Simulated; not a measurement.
A set of 12 reactions (hydrolysis), with CCSD(T)/CBS values in kJ/mol:

```
                                                                                                          reaction      ΔE
                                                      `[F][SnH2][O]C(F)(F)F` + H₂O → `[OH][SnH2][F]` + `OC(F)(F)F`    17.1
                                                                          `C=NC(=N)OC` + H₂O → `C=NC(=N)O` + CH₃OH    17.0
                                                                  `FC(F)([SiH3])Cl` + H₂O → `OC(F)(F)[SiH3]` + HCl   -30.1
                                                                           `O[SiH](F)S` + H₂O → `O[SiH](O)F` + H₂S   -53.5
                                                                           `O[SiH](F)S` + H₂O → `O[SiH](O)S` + H–F    44.3
`CC1=CC(C(F)(F)F)=[O+][Ti-]([OH])([OH])([F])[O]1` + H₂O → `CC1=CC(C(F)(F)F)=[O+][Ti-]([OH])([OH])([OH])[O]1` + H–F    42.3
                                                                            `C[BH][AlH2]` + H₂O → `CBO` + `[AlH3]`  -176.8
                                                      `O[SiH2][SiH2][SnH3]` + H₂O → `[OH][SnH3]` + `O[SiH2][SiH3]`    27.6
                                                                   `[OH][GaH][SeH]` + H₂O → `[OH][GaH][OH]` + H₂Se    45.7
                                                                               `BC(=C)SC` + H₂O → `C=C(O)SC` + BH₃    94.1
                                                                 `Cl[SiH](Cl)[GeH3]` + H₂O → `O[SiH](Cl)Cl` + GeH₄   -93.5
                                                              `[SiH3]C[S][GaH2]` + H₂O → `[OH][GaH2]` + `[SiH3]CS`    36.7
```

Gas-phase electronic energies from the program, PBE0-D4/def2-TZVP geometries. CCSD(T)/CBS is the MP2 limit (def2-TZVPP, def2-QZVPP) plus CCSD(T) − MP2 in def2-TZVPP, frozen cores. This one scheme is used for every species. DFT in def2-TZVPP. def2 core potentials past Kr. For Ga, Ge, Se, Sn, Ti outer-core shells are correlated without core-valence functions, which leaves a few kJ/mol of doubt a bond. Scalar relativity is left out up to krypton. Each species was taken in one conformer, which may not be the lowest.

Task: Give the mean, mean absolute and largest difference (level minus CCSD(T)/CBS, kJ/mol) for: PBE-D4, r2SCAN-D4, PBE0-D4, ωB97X-V, ωB97M-V, PBE, r2SCAN, HF/def2-TZVPP, MP2/def2-TZVPP, CCSD/def2-TZVPP, HF/def2-QZVPP, SCS-MP2/def2-QZVPP, HF/CBS(def2), CCSD/CBS(def2). (Best estimate.)

Result: the program gave:
```tsv
level	mean	mean absolute	largest
PBE-D4	2.3	5.7	12.5
r2SCAN-D4	-2.7	4.9	10.8
PBE0-D4	1.4	5.4	9.1
ωB97X-V	-5.5	7.5	-16.9
ωB97M-V	-4.6	6.1	-11.5
PBE	-0.3	6.0	11.6
r2SCAN	-3.4	5.7	11.6
HF/def2-TZVPP	-13.9	16.4	-27.9
MP2/def2-TZVPP	-3.4	3.6	-11.0
CCSD/def2-TZVPP	-5.5	5.9	-11.0
HF/def2-QZVPP	-13.9	16.9	-29.2
SCS-MP2/def2-QZVPP	-4.6	4.8	-11.3
HF/CBS(def2)	-13.9	17.0	-29.4
CCSD/CBS(def2)	-1.4	1.8	-3.3
```

The largest T1 diagnostic in the set is 0.021, for `CC1=CC(C(F)(F)F)=[O+][Ti-]([OH])([OH])([F])[O]1` (customary mark 0.02).

CCSD(T)/CBS is a level of theory with its own doubt, and the functionals carry their triple-zeta basis error, so these figures describe this set and don't rank the functionals.

Wall times of runs on species here (2 to 21 atoms): PBE-D4/def2-TZVPP single point (35 runs), 0.2 to 4.3 s each on 2 to 11 threads, plus one NVIDIA H100 GPU for 2 of the runs; r2SCAN-D4/def2-TZVPP single point (35 runs), 0.45 to 9.5 s each on 2 to 11 threads, plus one NVIDIA H100 GPU for 2 of the runs; wB97X-V/def2-TZVPP single point (35 runs), 0.4 to 14 s each on 2 to 11 threads, plus one NVIDIA H100 GPU for 2 of the runs; wB97M-V/def2-TZVPP single point (35 runs), 0.55 to 20 s each on 2 to 11 threads, plus one NVIDIA H100 GPU for 2 of the runs; PBE0-D4/def2-TZVP relaxation (35 runs), 0.6 s to 2.4 min each on 2 to 11 threads, plus one NVIDIA H100 GPU for 4 of the runs; PBE0-D4/def2-TZVP vibrational analysis (26 runs), 0.8 s to 2.5 min each on 2 to 4 threads. They ran on various AMD EPYC, Arm Neoverse and Intel Xeon processors (where recorded). Some hosts and some GPUs were shared, so the times are rough. The program was a development build.
